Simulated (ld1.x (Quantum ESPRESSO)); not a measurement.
## Scattering properties, PAW potential for neptunium

ld1.x (Quantum ESPRESSO) 7.5 input, shortened:

```
&input
   title='Np', zed=93., rel=2, dft='PBESOL', iswitch=3,
   config='[Rn] 5f4 6d1 7s2 7p0', rel_dist='average'
 /
 &inputp
   pseudotype=3, lpaw=.true., tm=.true., lloc=-2, rcloc=1.00,
   nlcc=.true., new_core_ps=.true., rcore=0.70,
   which_augfun='PSQ', rmatch_augfun=0.90
 /
8
6S  1  0   2.00   0.00  1.80  2.05  0.0
7S  2  0   2.00   0.00  1.80  2.05  0.0
6P  2  1   6.00   0.00  2.30  2.80  0.0
7P  3  1   0.00   0.00  2.30  2.80  0.0
6D  3  2   1.00   0.00  3.75  4.70  0.0
6D  3  2   0.00  -0.11  3.75  4.70  0.0
5F  4  3   4.00   0.00  1.00  1.35  0.0
5F  4  3   0.00   3.85  1.00  1.35  0.0
 &test
   configts(1)='5f4 6s2 6p6 6d1 7s2 7p0'
 /
```

Open shells are filled in proportion to 2j + 1 (rel_dist='average').

The phase is arctan(r·u′/u) with u = r·R(r), unwrapped; energies in Ry, scanned from -6 to 5 Ry. A pole is an energy at which the radial function vanishes at the test radius. The pseudo phase is shifted by a multiple of π to meet the all-electron one at the reference energy, and phase errors are pseudo minus all-electron; the curves can meet again beyond the range given. Levels narrower than the energy grid can be missing from the lists of poles.

```json
{"channel": "s", "radius (bohr)": "5.07", "reference energy (Ry)": "-0.32", "poles, all-electron": "-0.07, 2.09", "poles, pseudo": "-0.07, 2.08", "unbroken range about the reference energy with phases within 0.05 rad": "below 3.3", "phase error 1 Ry above the reference energy (rad)": "-0.002"}
{"channel": "p1/2", "radius (bohr)": "5.07", "reference energy (Ry)": "-0.12", "poles, all-electron": "0.35, 2.64", "poles, pseudo": "0.38, 3.64", "unbroken range about the reference energy with phases within 0.05 rad": "below 0.8", "phase error 1 Ry above the reference energy (rad)": "+0.076"}
{"channel": "d3/2", "radius (bohr)": "5.07", "reference energy (Ry)": "-0.19", "poles, all-electron": "-0.10, 1.52, 4.23", "poles, pseudo": "-0.10, 1.53, 3.18", "unbroken range about the reference energy with phases within 0.05 rad": "below 2.2", "phase error 1 Ry above the reference energy (rad)": "+0.010"}
{"channel": "d5/2", "radius (bohr)": "5.07", "reference energy (Ry)": "-0.15", "poles, all-electron": "-0.04, 1.59, 4.34", "poles, pseudo": "-0.04, 1.61, 4.68", "unbroken range about the reference energy with phases within 0.05 rad": "below 2.4", "phase error 1 Ry above the reference energy (rad)": "+0.002"}
{"channel": "f5/2", "radius (bohr)": "5.07", "reference energy (Ry)": "-0.35", "poles, all-electron": "1.19, 3.25", "poles, pseudo": "1.19, 3.25", "unbroken range about the reference energy with phases within 0.05 rad": "the whole range", "phase error 1 Ry above the reference energy (rad)": "+0.000"}
```

The ghost test of this file was not conclusive.

Phases in the f5/2 channel:

```json
{"E (Ry)": "-6.00", "all-electron": "1.492", "pseudo": "1.492"}
{"E (Ry)": "-5.74", "all-electron": "1.490", "pseudo": "1.490"}
{"E (Ry)": "-5.48", "all-electron": "1.488", "pseudo": "1.488"}
{"E (Ry)": "-5.22", "all-electron": "1.486", "pseudo": "1.486"}
{"E (Ry)": "-4.96", "all-electron": "1.484", "pseudo": "1.484"}
{"E (Ry)": "-4.70", "all-electron": "1.482", "pseudo": "1.482"}
{"E (Ry)": "-4.44", "all-electron": "1.479", "pseudo": "1.479"}
{"E (Ry)": "-4.18", "all-electron": "1.477", "pseudo": "1.477"}
{"E (Ry)": "-3.92", "all-electron": "1.474", "pseudo": "1.474"}
{"E (Ry)": "-3.66", "all-electron": "1.470", "pseudo": "1.470"}
{"E (Ry)": "-3.40", "all-electron": "1.467", "pseudo": "1.467"}
{"E (Ry)": "-3.14", "all-electron": "1.463", "pseudo": "1.463"}
{"E (Ry)": "-2.88", "all-electron": "1.458", "pseudo": "1.458"}
{"E (Ry)": "-2.62", "all-electron": "1.453", "pseudo": "1.453"}
{"E (Ry)": "-2.36", "all-electron": "1.448", "pseudo": "1.448"}
{"E (Ry)": "-2.10", "all-electron": "1.441", "pseudo": "1.441"}
{"E (Ry)": "-1.84", "all-electron": "1.433", "pseudo": "1.433"}
{"E (Ry)": "-1.58", "all-electron": "1.423", "pseudo": "1.423"}
{"E (Ry)": "-1.32", "all-electron": "1.411", "pseudo": "1.411"}
{"E (Ry)": "-1.06", "all-electron": "1.396", "pseudo": "1.396"}
{"E (Ry)": "-0.80", "all-electron": "1.375", "pseudo": "1.375"}
{"E (Ry)": "-0.54", "all-electron": "1.342", "pseudo": "1.342"}
{"E (Ry)": "-0.28", "all-electron": "1.329", "pseudo": "1.330"}
{"E (Ry)": "-0.02", "all-electron": "1.228", "pseudo": "1.228"}
{"E (Ry)": "0.24", "all-electron": "1.009", "pseudo": "1.009"}
{"E (Ry)": "0.50", "all-electron": "-0.105", "pseudo": "-0.105"}
{"E (Ry)": "0.76", "all-electron": "-1.262", "pseudo": "-1.262"}
{"E (Ry)": "1.02", "all-electron": "-1.496", "pseudo": "-1.496"}
{"E (Ry)": "1.28", "all-electron": "-1.604", "pseudo": "-1.604"}
{"E (Ry)": "1.54", "all-electron": "-1.699", "pseudo": "-1.699"}
{"E (Ry)": "1.80", "all-electron": "-1.864", "pseudo": "-1.863"}
{"E (Ry)": "2.06", "all-electron": "-2.757", "pseudo": "-2.755"}
{"E (Ry)": "2.32", "all-electron": "-4.341", "pseudo": "-4.340"}
{"E (Ry)": "2.58", "all-electron": "-4.563", "pseudo": "-4.563"}
{"E (Ry)": "2.84", "all-electron": "-4.644", "pseudo": "-4.643"}
{"E (Ry)": "3.10", "all-electron": "-4.691", "pseudo": "-4.691"}
{"E (Ry)": "3.36", "all-electron": "-4.728", "pseudo": "-4.728"}
{"E (Ry)": "3.62", "all-electron": "-4.763", "pseudo": "-4.763"}
{"E (Ry)": "3.88", "all-electron": "-4.807", "pseudo": "-4.807"}
{"E (Ry)": "4.14", "all-electron": "-4.880", "pseudo": "-4.879"}
{"E (Ry)": "4.40", "all-electron": "-5.075", "pseudo": "-5.074"}
{"E (Ry)": "4.66", "all-electron": "-6.565", "pseudo": "-6.561"}
{"E (Ry)": "4.92", "all-electron": "-7.564", "pseudo": "-7.564"}
```

Run time: the calculation behind this needed 7.4 s (wall time) on one thread (processor not recorded).
